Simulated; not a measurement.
The einsteinium ion Es80+, 19 electrons, occupied as [Ar] 3d1. All-electron calculation, Dirac Kohn-Sham, BLYP, spin-unpolarised, spherical densities, finite nucleus; open shells fill j = l - 1/2 first; Fermi nuclear charge, rms radius 5.85 fm (estimated from 0.836 A^(1/3) + 0.57 fm). Program: a radial shooting solver on a logarithmic mesh with Libxc functionals.

Unscreened Slater integrals over Kohn-Sham orbitals (eV). Large and small components are both included. Empty in this configuration: 3d5/2.

| integral | value |
|---|---|
| F0(3d3/2,3d3/2) | 217.62 |
| F2(3d3/2,3d3/2) | 111.31 |
| F0(3d3/2,3p3/2) | 196.08 |
| F2(3d3/2,3p3/2) | 90.640 |
| G1(3d3/2,3p3/2) | 89.375 |
| G3(3d3/2,3p3/2) | 60.834 |
| F0(3d3/2,3p1/2) | 212.01 |
| G1(3d3/2,3p1/2) | 116.03 |
| F0(3d3/2,3s1/2) | 203.38 |
| G2(3d3/2,3s1/2) | 80.540 |
| F0(3d3/2,3d5/2) | 212.85 |
| F2(3d3/2,3d5/2) | 109.63 |
| G2(3d3/2,3d5/2) | 105.38 |
| G4(3d3/2,3d5/2) | 68.270 |
| F0(3p3/2,3p3/2) | 183.89 |
| F2(3p3/2,3p3/2) | 90.367 |
| F0(3p3/2,3p1/2) | 195.81 |
| G2(3p3/2,3p1/2) | 87.585 |
| F0(3p3/2,3s1/2) | 189.23 |
| G1(3p3/2,3s1/2) | 120.27 |
| F0(3p3/2,3d5/2) | 192.65 |
| F2(3p3/2,3d5/2) | 91.335 |
| G1(3p3/2,3d5/2) | 92.929 |
| G3(3p3/2,3d5/2) | 63.330 |
| F0(3p1/2,3p1/2) | 211.81 |
| F0(3p1/2,3s1/2) | 202.76 |
| G1(3p1/2,3s1/2) | 121.73 |
| F0(3p1/2,3d5/2) | 207.57 |
| G3(3p1/2,3d5/2) | 74.423 |
| F0(3s1/2,3s1/2) | 195.74 |
| F0(3s1/2,3d5/2) | 199.62 |
| G2(3s1/2,3d5/2) | 82.357 |
| F0(3d5/2,3d5/2) | 208.50 |
| F2(3d5/2,3d5/2) | 108.46 |
| F4(3d5/2,3d5/2) | 70.333 |

Time and hardware: the calculation behind this took 0.05 s on one thread (processor not recorded).
